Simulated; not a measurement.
Total energies of `CCCCCCCCCCCCCCB(O)O` from the program at PBE-D4/def2-TZVP, gas phase (1 Eh = 27.2114 eV = 2625.5 kJ/mol). The reference geometry is relaxed at r2SCAN-D4/def2-SVP.

```json
{"state": "charge 0 singlet", "geometry": "reference", "energy (Eh)": "-726.90572"}
{"state": "charge 1 doublet", "geometry": "reference", "energy (Eh)": "-726.58359"}
{"state": "charge -1 doublet", "geometry": "reference", "energy (Eh)": "-726.86154"}
{"state": "free C atom (triplet)", "geometry": "–", "energy (Eh)": "-37.79597"}
{"state": "free B atom (doublet)", "geometry": "–", "energy (Eh)": "-24.61008"}
{"state": "free O atom (triplet)", "geometry": "–", "energy (Eh)": "-75.00967"}
{"state": "free H atom (doublet)", "geometry": "–", "energy (Eh)": "-0.49962"}
```

Single mean-field runs in def2-TZVP are fitted with def2-universal-jkfit.

Work out the vertical ionisation energy to the doublet.

E(charge 1 doublet) − E(charge 0 singlet) = -726.58359 − (-726.90572) = 0.32213 Eh = 8.77 eV. For comparison, −ε of the highest occupied level is 6.96 eV at this level, 1.81 eV less.

Work out the vertical electron affinity, to the doublet.

E(charge 0 singlet) − E(charge -1 doublet) = -726.90572 − (-726.86154) = -0.04418 Eh = -1.20 eV; negative, so the extra electron isn't bound. The basis lacks diffuse functions, which makes affinities too small.

Give the fundamental gap IE − EA, the Mulliken electronegativity (IE + EA)/2 and the hardness (IE − EA)/2.

From the values in Eh: IE − EA = 0.32213 − (-0.04418) = 0.36631 Eh = 9.97 eV; (IE + EA)/2 = 3.78 eV; (IE − EA)/2 = 4.98 eV. The HOMO–LUMO gap of the same run is 6.73 eV, 3.24 eV smaller than the fundamental gap.

What is the binding energy per atom against free atoms?

Atoms: 14 × (-37.79597) + 1 × (-24.61008) + 2 × (-75.00967) + 31 × (-0.49962) = -719.26122 Eh. Binding: -719.26122 − (-726.90572) = 7.64450 Eh = 208.02 eV, or 4.33 eV for each of 48 atoms (no zero-point energy, no counterpoise term).

At PBE-D4/def2-TZVP the gap within one spin of the charge 1 doublet nearly closes, so an electron or hole may be smeared out by delocalisation error. At PBE-D4/def2-TZVP the gap within one spin of the charge -1 doublet nearly closes, so an electron or hole may be smeared out by delocalisation error. At PBE-D4/def2-TZVP the highest occupied level of the charge -1 doublet lies above zero (up to 2.52 eV). By energy differences it is unbound by 1.20 eV (vertical, to the charge 0 singlet, at PBE-D4/def2-TZVP) and held by the finite basis.

Run times: 3 timed runs behind this (PBE-D4/def2-TZVP single point; inputs of 48 atoms) took 7 to 9.5 s of wall time each, on one NVIDIA H100 GPU, with 2 threads of AMD EPYC 7R13. Launch command: `dft run in.yaml --threads 2 --pin off --events-out ev --progress --plain --max-ram 32768MiB --backend cuda --devices 0, --max-vram 18GiB`. The hosts and some GPUs were shared, so the times are rough. The program was a development build.
